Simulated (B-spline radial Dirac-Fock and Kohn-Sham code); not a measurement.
X-ray form factors of hassium in several charge states

These are calculated numbers from an atomic code on a B-spline grid; the model is Dirac-Fock orbitals of the configuration average with a finite nucleus.

Configurations: Hs⁷⁹⁺ [Ar] 3d10 4s1; Hs⁸⁰⁺ [Ar] 3d10; Hs⁸¹⁺ [Ar] 3d9. The first column is f₀ of Hs⁷⁹⁺, the others are differences from it.

| s (Å⁻¹) | Hs⁷⁹⁺ | Δ Hs⁸⁰⁺ | Δ Hs⁸¹⁺ |
| --- | --- | --- | --- |
| 0 | 29.000 | -1.000 | -2.000 |
| 0.1 | 28.975 | -0.996 | -1.995 |
| 0.2 | 28.900 | -0.984 | -1.979 |
| 0.3 | 28.776 | -0.963 | -1.953 |
| 0.4 | 28.604 | -0.935 | -1.917 |
| 0.5 | 28.386 | -0.901 | -1.871 |
| 0.7 | 27.816 | -0.813 | -1.756 |
| 0.9 | 27.085 | -0.707 | -1.615 |
| 1.1 | 26.214 | -0.590 | -1.456 |
| 1.4 | 24.701 | -0.411 | -1.204 |
